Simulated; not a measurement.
Total energies of closo-2,3-C2B3 (C2H5B3) from the program at PBE-D4/def2-TZVPD, gas phase (1 Eh = 27.2114 eV = 2625.5 kJ/mol). The reference geometry is relaxed at PBE0-D4/def2-SVP.

```
                state   geometry  energy (Eh)
     charge 0 singlet  reference   -153.50871
    charge -1 doublet  reference   -153.48562
free C atom (triplet)          –    -37.79605
free B atom (doublet)          –    -24.61015
free H atom (doublet)          –     -0.49962
```

**Question.** Work out the vertical electron affinity, to the doublet.

**Answer.** E(charge 0 singlet) − E(charge -1 doublet) = -153.50871 − (-153.48562) = -0.02309 Eh = -0.63 eV; negative, so the extra electron isn't bound.

**Question.** What is the binding energy per atom against free atoms?

**Answer.** Atoms: 2 × (-37.79605) + 3 × (-24.61015) + 5 × (-0.49962) = -151.92065 Eh. Binding: -151.92065 − (-153.50871) = 1.58806 Eh = 43.21 eV, or 4.32 eV for each of 10 atoms (no zero-point energy, no counterpoise term).

At PBE-D4/def2-TZVPD the highest occupied level of the charge -1 doublet lies above zero (up to 1.99 eV). By energy differences it is unbound by 0.63 eV (vertical, to the charge 0 singlet, at PBE-D4/def2-TZVPD) and held by the finite basis.

Cost: of two timed runs behind this (PBE-D4/def2-TZVPD single point; inputs of 10 atoms), the shorter took 0.85 s of wall time and the longer 6.5 s, on 4 threads of AMD EPYC 9R45. Launch command: `dft run in.yaml --threads 4 --pin off --events-out ev --progress --plain --max-ram 3916MiB`. The hosts were shared, and the program was a development build.
